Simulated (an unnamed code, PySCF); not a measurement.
C4H6F2, SMILES F[C@H]1CC[C@@H]1F. Atoms are numbered in the order given.

```xyz
12

F     -1.6570     0.0142    -1.0659
C     -0.6382     0.4122    -0.2555
C     -0.7590     0.1356     1.2452
C      0.7590    -0.1356     1.2452
C      0.6382    -0.4122    -0.2555
F      1.6570    -0.0142    -1.0659
H     -0.4036     1.4707    -0.4632
H     -1.1541     0.9322     1.8889
H     -1.3384    -0.7850     1.4101
H      1.3384     0.7850     1.4101
H      1.1541    -0.9322     1.8889
H      0.4036    -1.4707    -0.4632
```
Charge 0, spin multiplicity 1.

Geometry: PBE0-D3(BJ)/def2-SVP. The structure was generated by enumeration; whether it is a known compound was not checked.

Two levels are set side by side: PBE-D3(BJ)/def2-SVP (unnamed code) and PBE0-D3(BJ)/def2-SVP (unnamed code). Each level has its own optimised geometry; the coordinates shown are those of the second. Frequencies come from the Hessian of PySCF at each geometry. Differences are taken from unrounded values.

```tsv
quantity	PBE0-D3(BJ)
mean bond length (Å)	1.287
bond F1–C2 (Å)	1.361
bond C2–C3 (Å)	1.531
bond C2–C5 (Å)	1.519
bond C3–C4 (Å)	1.542
bond C4–C5 (Å)	1.531
bond C5–F6 (Å)	1.361
bond C2–H7 (Å)	1.104
bond C3–H8 (Å)	1.098
bond C3–H9 (Å)	1.100
bond C4–H10 (Å)	1.100
bond C4–H11 (Å)	1.098
bond C5–H12 (Å)	1.104
highest harmonic wavenumber (cm⁻¹)	3180
mean harmonic wavenumber (cm⁻¹)	1410
zero-point energy (kcal/mol)	60.46
```

Question: What does PBE-D3(BJ) give, and how far is it from PBE0-D3(BJ)? (The exact figures need the calculation; the answer reports its results.)

Answer: 
```
quantity                            PBE-D3(BJ)  PBE-D3(BJ) minus PBE0-D3(BJ)
----------------------------------  ----------  ----------------------------
mean bond length (Å)                     1.298                         0.011
bond F1–C2 (Å)                           1.376                         0.015
bond C2–C3 (Å)                           1.543                         0.012
bond C2–C5 (Å)                           1.532                         0.013
bond C3–C4 (Å)                           1.552                         0.010
bond C4–C5 (Å)                           1.543                         0.012
bond C5–F6 (Å)                           1.376                         0.015
bond C2–H7 (Å)                           1.113                         0.010
bond C3–H8 (Å)                           1.106                         0.008
bond C3–H9 (Å)                           1.108                         0.008
bond C4–H10 (Å)                          1.108                         0.008
bond C4–H11 (Å)                          1.106                         0.008
bond C5–H12 (Å)                          1.113                         0.010
highest harmonic wavenumber (cm⁻¹)        3089                           -91
mean harmonic wavenumber (cm⁻¹)           1358                           -51
zero-point energy (kcal/mol)             58.25                         -2.21
```

Exact exchange shortens and stiffens bonds; PBE has none. Differences between two approximate levels are no errors against the true value.
